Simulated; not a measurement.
The numbers below are computed, except where a source is named.
Th LXII, 29 electrons, occupied as [Ar] 3d10 4s1.

Level of theory: Dirac Kohn-Sham, relativistic LDA (MacDonald-Vosko exchange, VWN5 correlation), spin-unpolarised, spherical densities, finite nucleus; Fermi nuclear charge, rms radius 5.7848 fm (a radial shooting solver on a logarithmic mesh with Libxc functionals).

Energy parts (eV):
part                       energy
total                  -632919.38
kinetic                 775818.23
electron-nucleus      -1501902.79
Hartree                  99703.35
exchange-correlation     -6538.17

Orbitals (lengths in bohr, moments of r in powers of bohr; <r^-3> diverges for s and p1/2; r(90%) holds 90 % of the orbital's charge):
orbital,occ.,eigenvalue (eV),<r^-3>,<1/r>,r(90%)
1s1/2,2,-112610.3,-,117.2,0.0262
2s1/2,2,-23882.34,-,29.57,0.0925
2p1/2,2,-23197.23,-,29.52,0.0802
2p3/2,4,-19797.11,32500,22.21,0.0932
3s1/2,2,-8553.871,-,11.04,0.220
3p1/2,2,-8249.101,-,10.95,0.212
3p3/2,4,-7431.078,8441,9.015,0.234
3d3/2,4,-6955.857,1509,8.898,0.208
3d5/2,6,-6783.384,1180,8.497,0.214
4s1/2,1,-4280.549,-,5.432,0.416

The highest occupied level is 4s1/2 at -4280.5 eV. The electron density at the nucleus is 5.106e+06 e/bohr^3. Summed over all electrons, <r^2> = 0.5599 bohr^2, which gives a Langevin (diamagnetic) susceptibility term of -0.443 x 10^-6 cm^3/mol.

Cost: the calculation behind this took 0.08 s on one thread (processor not recorded).
